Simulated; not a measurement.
Hg+, configuration [Xe] 4f14 5d9.75 6s1 6p0.25 (fractional occupations, a model configuration).

Method: scalar-relativistic Kohn-Sham, BLYP, spin-polarised, spherical densities, point nucleus; open shells are filled with parallel spins first (spin-orbit coupling, left out, can overturn this in heavy ions); computed with a radial shooting solver on a logarithmic mesh with Libxc functionals.

Energy parts (eV):
part                       energy
total                  -533975.93
kinetic                 599633.58
electron-nucleus      -1329626.68
Hartree                 206112.91
exchange-correlation    -10095.74

Orbitals (lengths in bohr, moments of r in powers of bohr; r(max) is where P^2 peaks):
orbital,occ.,eigenvalue (eV),<r^2>,r(max),<1/r>
1s up,1,-83206.53,0.0003805,0.01022,97.67
1s down,1,-83206.51,0.0003805,0.01022,97.67
2s up,1,-14755.26,0.005793,0.05913,22.91
2s down,1,-14755.23,0.005793,0.05913,22.91
2p up,3,-12723.26,0.004897,0.04906,20.28
2p down,3,-12723.24,0.004897,0.04906,20.28
3s up,1,-3509.107,0.03732,0.1667,8.489
3s down,1,-3509.086,0.03732,0.1667,8.489
3p up,3,-2922.208,0.03848,0.1664,7.721
3p down,3,-2922.186,0.03848,0.1664,7.721
3d up,5,-2305.325,0.03187,0.1355,7.260
3d down,5,-2305.300,0.03187,0.1355,7.260
4s up,1,-779.3446,0.1798,0.3756,3.644
4s down,1,-779.3046,0.1798,0.3756,3.644
4p up,3,-586.9794,0.2057,0.3957,3.285
4p down,3,-586.9379,0.2057,0.3957,3.285
4d up,5,-358.9623,0.2328,0.4027,2.947
4d down,5,-358.9139,0.2328,0.4027,2.947
5s up,1,-128.5967,0.9103,0.8269,1.507
5s down,1,-128.4288,0.9094,0.8269,1.507
4f up,7,-106.1724,0.2812,0.3664,2.534
4f down,7,-106.1130,0.2810,0.3664,2.534
5p up,3,-76.8527,1.220,0.9275,1.280
5p down,3,-76.6339,1.216,0.9273,1.282
5d up,5,-19.9538,2.539,1.161,0.8985
5d down,4.75,-19.4950,2.502,1.158,0.9048
6s up,1,-15.7211,6.970,2.131,0.5103
6s down,0,-14.9062,7.105,2.127,0.5077
6p up,0.25,-8.2080,12.82,2.808,0.3719
6p down,0,-7.5941,13.64,2.868,0.3611

The highest occupied level is 6p up at -8.208 eV. The configuration is held as typed, so some empty levels lie below it. The density falls to 0.001 e/bohr^3 at r = 4.01 bohr. Spin moment in Bohr magnetons: 1.5. Summed over all electrons, <r^2> = 52.41 bohr^2, which gives a Langevin (diamagnetic) susceptibility term of -41.5 x 10^-6 cm^3/mol.

Run time: the calculation behind this took 0.32 s of wall time on one thread of AMD EPYC 7R43. The host was shared with other jobs, which can slow a run.
